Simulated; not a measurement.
Neutral einsteinium, configuration [Rn] 5f11 7s2. Method: Dirac Kohn-Sham, BLYP, spin-unpolarised, spherical densities, finite nucleus; open shells fill j = l - 1/2 first; Fermi nuclear charge, rms radius 5.85 fm (estimated from 0.836 A^(1/3) + 0.57 fm); computed with a radial shooting solver on a logarithmic mesh with Libxc functionals.

Normalised radial functions P(r) = r R(r) (large component), r in bohr:

```
   r/bohr * 6p1/2, o 6p3/2 (the largest magnitude, 0.981, reaches the edge; | marks zero, & curves that meet)
0.0008216                             &
 0.001141                             o*
 0.001571                             o*
 0.002163                             o*
 0.002979                             o*
 0.004102                             |o*
 0.005695                             |o*
 0.007842                             |o *
   0.0108                             | o *
  0.01487                             |  o *
  0.02065                             |   o*
  0.02843                             |    &
  0.03916                             | * o
  0.05392                           * |o
  0.07426                      *  o   |
   0.1031                       &     |
    0.142                          o  |*
   0.1955                             |    o   *
   0.2692                             |      *o
   0.3737                     *     o |
   0.5147               * o           |
   0.7088                      o      |*
   0.9761                             |           o        *
    1.344                             |                       o  *
    1.866                             |                 *   o
     2.57                             |      *    o
    3.539                             | * o
    4.873                             *o
    6.765                             &
    9.316                             &
    12.83                             &
```

6p1/2: eigenvalue -34.947 eV, 4 radial nodes at r = 0.0460, 0.137, 0.316, 0.703 bohr, <r> = 1.43 bohr, 90 % of the charge inside 2.08 bohr. 6p3/2: eigenvalue -21.258 eV, 4 radial nodes at r = 0.0568, 0.159, 0.360, 0.802 bohr, <r> = 1.72 bohr, 90 % of the charge inside 2.52 bohr.

The calculation behind this took 0.2 s (wall time) on one thread (processor not recorded).
